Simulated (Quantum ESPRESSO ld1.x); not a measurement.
The numbers below are computed, except where a source is named.
ld1.x (Quantum ESPRESSO 7.5) input

```
 &input
    zed=95.0,
    iswitch=1,
    rel=0,
    lsd=1,
    dft='KLI',
    config='[He]',
    verbosity='high',
    prefix='ld1',
    max_out_wfc=37,
    file_charge='ld1.rho',
 /
```

Command: `OMP_NUM_THREADS=1 ld1.x < ld1.in > ld1.out`

Output (excerpt):

```
     Program LD1 v.7.5 starts

     --------------------------- All-electron run ----------------------------

     atomic number is 95.00
     dft =KLI   lsd =1 sic =0 latt =0  beta=0.20 tr2=1.0E-14
     Exchange-correlation= KLI
                           (  10   0   0   0   0   0   0)
     mesh =2021 r(mesh) = 100.09534 a.u. xmin = -7.00 dx = 0.00800
     1 Ry =  13.60569312 eV

     n l     nl                  e(Ry)          e(Ha)          e(eV)
     1 0     1S 1( 1.00)   -8906.583054467   -4453.291527233-121180.2358135
     1 0     1S 2( 1.00)   -8906.583054467   -4453.291527233-121180.2358135

     final scf error:  7.9E-15 reached in   7 iterations

     Etot =  -17931.472029 Ry,   -8965.736015 Ha, -243970.105673 eV
     Total magnetization:    0.00 Bohr mag.

     Ekin =   17931.472029 Ry,    8965.736015 Ha,  243970.105675 eV
     Encl =  -35981.249979 Ry,  -17990.624989 Ha, -489549.845393 eV
     Eh   =     236.611841 Ry,     118.305920 Ha,    3219.268091 eV
     Exc  =    -118.305920 Ry,     -59.152960 Ha,   -1609.634046 eV
```

Run on one thread of a shared host, so times are rough (Intel(R) Xeon(R) Processor @ 2.60GHz): 0.54 s of CPU time, 0.57 s wall, 7 iterations on 2021 mesh points.
